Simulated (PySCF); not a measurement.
A side-by-side comparison of computed properties.

First species: Ga(SeMe2)Cl3, C2H6Cl3GaSe.
SMILES: `C[Se](C)->[Ga]([Cl])([Cl])[Cl]`

Second species: Cyclopropylboronic acid, C3H7BO2.
Numbering: `[OH:1][B:2]([OH:3])[CH:4]1[CH2:5][CH2:6]1` (hydrogens: H7 on O1; H8 on O3; H9 on C4; H10, H11 on C5; H12, H13 on C6)

Geometry (PBE0-D3(BJ)/def2-SVP, Å), atoms numbered from 1 in this order:
```xyz
13
C3H7BO2 angstrom
O      1.067    1.604   -0.185
B      1.172    0.246   -0.216
O      2.409   -0.292   -0.450
C     -0.113   -0.608    0.014
C     -1.438   -0.076   -0.494
C     -1.171   -0.088    0.967
H      1.919    2.026   -0.339
H      2.398   -1.252   -0.456
H     -0.011   -1.699   -0.013
H     -1.422    0.888   -1.010
H     -2.151   -0.798   -0.900
H     -0.972    0.868    1.459
H     -1.696   -0.818    1.587
```

Levels: CAM-B3LYP/def2-SVPD for HOMO energy, LUMO energy, HOMO–LUMO gap and static isotropic polarisability; TDDFT CAM-B3LYP/def2-SVPD for lowest singlet excitation; TDA CAM-B3LYP/def2-SVPD for lowest triplet excitation (Tamm–Dancoff). Geometries: PBE0-D3(BJ)/def2-SVP. Each structure is a single optimised conformer of the isolated species, non-relativistic unless stated. Electronic properties by PySCF.

The conformers computed, where there is a choice (atom-mapped SMILES and torsion angles):
- `[OH:1][B:2]([OH:3])[CH:4]1[CH2:5][CH2:6]1`: O1–B2–C4–C5 34°, H–O1–B2–O3 0°, H–O3–B2–O1 180°

Values for the first species:

```
HOMO energy                              : -9.58 eV
LUMO energy                              : -0.25 eV
HOMO–LUMO gap                            : 9.33 eV
Lowest singlet excitation                : 6.17 eV
Lowest triplet excitation (Tamm–Dancoff) : 5.66 eV
Static isotropic polarisability          : 120.1 au
```

(1) Estimate the same properties for the second species, and the change in each.

Results:

(1) 
| property | first | second | second less first |
| --- | --- | --- | --- |
| HOMO energy | -9.58 eV | -9.70 eV | -0.12 eV |
| LUMO energy | -0.25 eV | 0.65 eV | +0.90 eV |
| HOMO–LUMO gap | 9.33 eV | 10.35 eV | +1.02 eV |
| lowest singlet excitation | 6.17 eV | 7.72 eV | +1.55 eV |
| lowest triplet excitation (Tamm–Dancoff) | 5.66 eV | 7.60 eV | +1.94 eV |
| static isotropic polarisability | 120.1 au | 55.3 au | -64.8 au |

On the first: The vertical singlet–triplet gap S1 − T1 is 0.51 eV (TDDFT singlet less Tamm–Dancoff triplet; S1: HOMO→LUMO+1, weight 0.85; T1: HOMO→LUMO, weight 0.73). No computed singlet falls in the visible range (750 to 380 nm, 1.65 to 3.26 eV); S1 lies 2.91 eV above its blue end. The calculation is non-relativistic and has no spin–orbit coupling, an omission that weighs most on gallium and selenium.

On the second: The polarisability is 8.20 Å³ as a volume (1 au = 0.148185 Å³), or 1.20 au for each of the 46 electrons. In wavenumbers S1 is 62300 cm⁻¹ (1 eV = 8065.54 cm⁻¹).

Time and hardware: of two timed runs behind this (TDDFT CAM-B3LYP/def2-SVPD; inputs of 13 atoms), the shorter took 2.2 min of wall time and the longer 2.7 min, on one thread of Arm Neoverse V1 or Intel Xeon Platinum 8488C. The hosts were shared with other jobs.
